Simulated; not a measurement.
Program: an electronic-structure code. Geometries: PBE0-D4/def2-TZVP. ΔE: electronic, gas phase. CCSD(T)/CBS adds triple-zeta CCSD(T) − MP2 to the extrapolated MP2 energy (def2 sets, frozen cores). DFT in def2-TZVPP. B3LYP here is the variant with VWN-RPA as its local correlation; programs differ in this. For Ge outer-core shells are correlated without core-valence functions, which leaves a few kJ/mol of doubt a bond. Scalar relativity is left out up to krypton. One conformer a species, not always the lowest.

`[OH][GeH]([OH])[CH2]F` → `OCF` + `[OH][GeH]`  (germylene formation by 1,1-elimination)

```json
{"level": "PBE-D4", "ΔE (kcal/mol)": "34.6"}
{"level": "PBE0", "ΔE (kcal/mol)": "36.7"}
{"level": "B3LYP", "ΔE (kcal/mol)": "31.0"}
{"level": "HF/def2-TZVPP", "ΔE (kcal/mol)": "35.4"}
{"level": "CCSD/def2-TZVPP", "ΔE (kcal/mol)": "40.5"}
{"level": "HF/def2-QZVPP", "ΔE (kcal/mol)": "35.1"}
{"level": "MP2/def2-QZVPP", "ΔE (kcal/mol)": "43.9"}
{"level": "HF/CBS(def2)", "ΔE (kcal/mol)": "35.1"}
```

**Question.** What does CCSD(T)/CBS give? (Best estimate.)

**Answer.** The program gave: +39.5 kcal/mol. The listed levels differ from it by -4.9, -2.8, -8.5, -4.1, 1.0, -4.4, 4.4, -4.4 kcal/mol.

Largest T1 diagnostic among the species: 0.016.

In def2-TZVPP, CCSD(T) changes the Hartree–Fock value by +5.5 kcal/mol (the triples alone add +0.4 kcal/mol) and MP2 changes it by +9.4 kcal/mol. From PBE to PBE0 (25 % exact exchange), in def2-TZVPP and without D4, ΔE moves by +4.0 kcal/mol. The D4 term adds +3.0 kcal/mol with B3LYP and +1.7 kcal/mol with PBE0; it sums over pairs of atoms, weighted by their polarisabilities, and B3LYP, whose exchange is more repulsive, gets the larger term.

CCSD(T)/CBS has its own doubt, a few kJ/mol and more with outer-core shells, so smaller differences from it don't rank the levels.

Wall times of runs on species here (4 to 10 atoms): PBE-D4/def2-TZVPP single point (3 runs), 0.85 to 2.5 s each on 2 to 4 threads; CCSD(T)/def2-QZVPP single point, 2 s on one NVIDIA H100 GPU, with 2 threads; PBE0-D4/def2-TZVP relaxation (3 runs), 6.5 to 35 s each on 2 to 4 threads; PBE0-D4/def2-TZVP vibrational analysis (2 runs), 14 to 24 s each on 2 threads. They ran on AMD EPYC 7R13 or Arm Neoverse V1 (where recorded). Some hosts and some GPUs were shared with other jobs. The program was a development build.
